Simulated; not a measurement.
**Strength of the Ge–C bond: GeH(CH3)2(CN) → GeH(CH3)2 + CN**

Species: GeH(CH3)2(CN), singlet; GeH(CH3)2, doublet; CN, doublet. 

Shapes, held fixed at every level: PBE0-D4/def2-TZVP. Programs: an electronic-structure code. The zero-point and thermal change to 298 K, harmonic and unscaled (PBE0-D4/def2-TZVP), is -10.3 kJ/mol.

| level | kind | ΔH(298 K) (kJ/mol) | core time (sum over the molecules) |
| --- | --- | --- | --- |
| HF/def2-SVP | Hartree–Fock | +396.8 | – |
| HF/def2-TZVPP | Hartree–Fock | +398.5 | – |
| PBE-D4/def2-TZVPP | GGA | +471.2 | 23 s |
| r2SCAN-D4/def2-TZVPP | meta-GGA | +470.6 | 45 s |
| B3LYP-D4/def2-TZVPP | global hybrid | +481.8 | 39 s |
| BHLYP-D4/def2-TZVPP | global hybrid | +499.3 | 31 s |
| PBE0-D4/def2-TZVPP | global hybrid | +489.4 | 28 s |
| B2PLYP/def2-TZVPP | double hybrid | +485.0 | 46 s |

B2PLYP/def2-TZVPP gives ΔH(298 K) = +485.0 kJ/mol; the levels span +396.8 to +499.3. The median of the levels is +476.5. Hartree–Fock misses the correlation of the pair that is broken and comes out low. No measured value is set beside it here. Spin contamination: CN (⟨S²⟩ up to 1.11). Open shells run unrestricted unless RO is named. Relativity is left out for Ge unless named. Correlated rows may include outer-core shells of Ge, which these sets cover unevenly. Core time is wall time times threads, on shared x86 and Arm servers, and rough.

Run times: 27 timed runs behind this (inputs of 2 to 12 atoms) took 0.65 s to 5.4 min of wall time each (median 4.2 s), on 2 to 4 threads of Arm Neoverse V1 (where recorded). Of these: PBE-D4/def2-TZVPP single point (3 runs), 1.1 to 3.1 s each; PBE0-D4/def2-TZVP vibrational analysis (3 runs), 6.5 s to 3.5 min each. The times give a sense of scale, and aren't a controlled comparison. Some hosts were shared, and the program was a development build.
